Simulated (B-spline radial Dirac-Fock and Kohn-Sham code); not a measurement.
Method: ΔSCF Dirac-Fock with Breit, self-energy and vacuum polarisation, finite nucleus, configuration average. Computed with a radial B-spline solver. Free neutral atoms.

Question: Order these X-ray lines by photon energy, lowest first.
A. Tb Kβ2''
B. Dy Kβ2'
C. Os Kα2
D. Ra Kα2
E. Tm Kα1
F. Ir Kβ1

Answer: E (50738.6 eV), A (51668.2 eV), B (53482.7 eV), C (61481.1 eV), F (73550.7 eV), D (85425.0 eV).
